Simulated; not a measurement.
La I, configuration [Kr] 4d10 5s2 5p5.5 5d1 6s2 7s0.5 (fractional occupations, a model configuration). Calculated with a radial shooting solver on a logarithmic mesh with Libxc functionals: scalar-relativistic Kohn-Sham, LDA (Slater exchange, Perdew-Wang correlation), spin-polarised, spherical densities, point nucleus; open shells are filled with parallel spins first (spin-orbit coupling, left out, can overturn this in heavy ions).

Normalised radial functions P(r) = r R(r), r in bohr:

r,5s down,6s up,5d down
0.001462,0.0465,0.0168,0.0000
0.002045,0.0608,0.0220,0.0000
0.002885,0.0788,0.0285,0.0000
0.004037,0.0993,0.0359,0.0001
0.005649,0.1209,0.0437,0.0002
0.007905,0.1401,0.0507,0.0004
0.01106,0.1499,0.0542,0.0010
0.01548,0.1392,0.0504,0.0025
0.02184,0.0931,0.0336,0.0061
0.03056,0.0040,0.0014,0.0141
0.04276,-0.1183,-0.0428,0.0305
0.05983,-0.2236,-0.0809,0.0608
0.08372,-0.2201,-0.0795,0.1083
0.1172,-0.0358,-0.0125,0.1638
0.1639,0.2485,0.0903,0.1925
0.2313,0.3385,0.1214,0.1346
0.3236,-0.0018,-0.0040,-0.0361
0.4528,-0.4649,-0.1689,-0.2383
0.6337,-0.3822,-0.1239,-0.2869
0.8867,0.3292,0.1441,-0.0677
1.241,0.9132,0.2948,0.3081
1.75,0.8227,0.0594,0.5996
2.449,0.3833,-0.3613,0.6351
3.427,0.0933,-0.5790,0.4729
4.796,0.0105,-0.4617,0.2544
6.711,0.0004,-0.2095,0.0910
9.391,0.0000,-0.0532,0.0196
13.25,0.0000,-0.0062,0.0021
18.54,0.0000,-0.0003,0.0001
25.94,0.0000,0.0000,0.0000
36.3,0.0000,0.0000,0.0000

5s down: eigenvalue -42.142 eV, 4 radial nodes at r = 0.0309, 0.122, 0.323, 0.773 bohr, <r> = 1.54 bohr, 90 % of the charge inside 2.21 bohr. 6s up: eigenvalue -5.532 eV, 5 radial nodes at r = 0.0309, 0.122, 0.321, 0.751, 1.84 bohr, <r> = 4.04 bohr, 90 % of the charge inside 5.87 bohr. 5d down (empty): eigenvalue -5.219 eV, 2 radial nodes at r = 0.305, 0.946 bohr, <r> = 2.77 bohr, 90 % of the charge inside 4.32 bohr.

Cost: the calculation behind this took 0.25 s of wall time on one thread (processor not recorded).
